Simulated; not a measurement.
All-electron atom: the uranium ion U2.75+ in [Hg] 5f(up 1.5, down 1.5) 7s2 6p(up 2.25, down 2) (fractional occupations, a model configuration). Method: scalar-relativistic Kohn-Sham, r2SCAN, spin-polarised, spherical densities, finite nucleus; meta-GGA in the generalised Kohn-Sham scheme; Fermi nuclear charge, rms radius 5.8571 fm; computed with a radial shooting solver on a logarithmic mesh with Libxc functionals.

Radial electron density D(r) = 4 pi r^2 rho(r):

```
   r/bohr * D(r) (the largest magnitude, 175, reaches the edge; | marks zero)
0.0008663 |     *
 0.001184 |        *
 0.001617 |            *
 0.002209 |                 *
 0.003018 |                       *
 0.004123 |                               *
 0.005632 |                                     *
 0.007695 |                                        *
  0.01051 |                                        *
  0.01436 |                                     *
  0.01962 |                                    *
   0.0268 |                                            *
  0.03633 |                                                      *
  0.04963 |                                                      *
   0.0678 |                                             *
  0.09262 |                                                *
   0.1265 |                                                     *
   0.1729 |                                      *
   0.2362 |                                  *
   0.3226 |                                     *
   0.4408 |                    *
   0.6022 |            *
   0.8226 |         *
    1.124 |    *
    1.523 |  *
    2.081 |*
    2.843 *
    3.884 *
    5.306 *
    7.248 *
```

D(r) has 4 maxima, at r = 0.00861, 0.0423, 0.119, 0.293 bohr, and minima at 0.0173, 0.0746, 0.209 bohr, inside which lie 1.84, 10.82, 30.17 electrons.

Timing: the run behind this took 0.3 s on one thread (processor not recorded).
